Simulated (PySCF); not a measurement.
# Radial density of Cm²⁺ (curium, charge +2)

BP86, [Rn] 5f8, high-spin 7F determinant. All numbers are calculated (PySCF 2.14, scalar relativity by spin-free X2C-1e, in ANO-RCC-VTZP).

```tsv
r (bohr)	4πr²ρ (e/bohr)	4πr²(ρα − ρβ)
0.0111	133.8	0.0006
0.0187	125.8	0.0013
0.0315	179.8	0.0014
0.0530	169.7	0.0051
0.0891	167.4	0.1370
0.150	147.8	0.8589
0.252	133.2	1.2420
0.424	66.57	0.0469
0.713	41.48	4.2547
1.20	17.06	4.6542
2.02	5.136	1.0792
3.39	0.2878	0.0689
5.71	0.002383	0.0011
9.60	1.424e-05	0.0000
```

Densities and radii are taken from the X2C orbitals without a picture-change correction, which distorts them close to the nucleus.

Spin-orbit coupling, absent here, splits the open shell strongly.
